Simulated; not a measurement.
Problem. These are the eigenvalues of the occupied orbitals of an atom or ion with whole-number occupations (eV). All-electron calculation, Dirac Kohn-Sham, PBE, spin-unpolarised, spherical densities, point nucleus. Program: a radial shooting solver on a logarithmic mesh with Libxc functionals.

| orbital | eigenvalue |
|---|---|
| 1s1/2 | -170305.6 |
| 2s1/2 | -33958.73 |
| 2p1/2 | -32857.22 |
| 2p3/2 | -24436.96 |
| 3s1/2 | -9072.449 |
| 3p1/2 | -8581.806 |
| 3p3/2 | -6566.176 |
| 3d3/2 | -5857.343 |
| 3d5/2 | -5495.210 |
| 4s1/2 | -2617.465 |
| 4p1/2 | -2389.123 |
| 4p3/2 | -1825.372 |
| 4d3/2 | -1485.613 |
| 4d5/2 | -1390.724 |
| 4f5/2 | -943.7366 |
| 4f7/2 | -916.3701 |
| 5s1/2 | -745.4618 |
| 5p1/2 | -647.8867 |
| 5p3/2 | -492.0693 |
| 5d3/2 | -353.9874 |
| 5d5/2 | -331.2705 |
| 6s1/2 | -225.8850 |
| 6p1/2 | -191.9442 |
| 5f5/2 | -171.1291 |
| 5f7/2 | -166.6614 |
| 6p3/2 | -158.2307 |

Which element is it, and in what charge state? The configuration may be excited. Open shells, if any, fill j = l - 1/2 first.

Solution. Z = 107, bohrium, charge +9: Bh9+ in [Rn] 5f12. The list shows which subshells hold electrons but not how many an open one holds; the 1s level, -6258.6 hartree, gives Z - s = 111.9 by -(Z - s)^2/2, which with screening and relativity narrows Z to a few neighbours, and the depths of the outer levels then fix element, charge and occupations together.

Cost: the run behind this needed 3.6 s on one thread (processor not recorded).
